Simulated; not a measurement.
`COCCOC(C)=O`, relaxed with RKS PBE0-D4/def2-TZVP in the Gaussian-basis code of the program from a PBE-D4/def2-SVP geometry. The force threshold is 0.005 eV/Å; the program also tests the step.

Charge 0, multiplicity 1.

Start:

```xyz
18

C    -0.726   -2.075    2.117
O    -1.590   -1.678    1.075
C    -0.952   -0.984    0.025
C    -0.765    0.504    0.352
O    -0.257    1.218   -0.788
C     1.097    1.218   -0.945
C     1.486    2.010   -2.170
O     1.863    0.657   -0.186
H     0.103   -2.724    1.745
H    -1.329   -2.656    2.843
H    -0.264   -1.216    2.660
H     0.039   -1.434   -0.222
H    -1.602   -1.074   -0.871
H    -0.071    0.636    1.207
H    -1.743    0.962    0.591
H     1.131    3.056   -2.074
H     0.998    1.586   -3.070
H     2.583    1.992   -2.289
```

| step | energy (eV) | largest force (eV/Å) | largest move (Å) |
| --- | --- | --- | --- |
| 1 | -11480.8940 | 1.289 | 0.000 |
| 2 | -11480.9721 | 0.317 | 0.040 |
| 3 | -11480.9792 | 0.110 | 0.018 |
| 4 | -11480.9795 | 0.043 | 0.008 |
| 5 | -11480.9798 | 0.044 | 0.018 |
| 6 | -11480.9800 | 0.103 | 0.025 |
| 7 | -11480.9803 | 0.078 | 0.018 |
| 8 | -11480.9805 | 0.013 | 0.030 |
| 9 | -11480.9805 | 0.010 | 0.013 |
| 10 | -11480.9805 | 0.011 | 0.020 |
| 11 | -11480.9806 | 0.008 | 0.015 |
| 12 | -11480.9806 | 0.008 | 0.011 |
| 13 (rejected) | -11480.9805 | 0.039 | 0.015 |
| 14 | -11480.9806 | 0.001 | 0.003 |

End:

```xyz
18

C    -0.638   -2.050    2.069
O    -1.572   -1.647    1.099
C    -1.000   -0.959    0.019
C    -0.820    0.517    0.335
O    -0.273    1.202   -0.792
C     1.066    1.206   -0.896
C     1.503    1.955   -2.116
O     1.798    0.677   -0.104
H     0.121   -2.714    1.635
H    -1.188   -2.592    2.838
H    -0.125   -1.201    2.537
H    -0.032   -1.395   -0.261
H    -1.682   -1.066   -0.829
H    -0.167    0.657    1.198
H    -1.787    0.982    0.527
H     1.152    2.987   -2.062
H     1.058    1.507   -3.007
H     2.587    1.933   -2.188
```

Hardware: 2 threads of an AMD EPYC 7R13 on a shared host and a share of an NVIDIA H100 80 GB. Wall time 26 s, peak host memory 0.97 GiB.
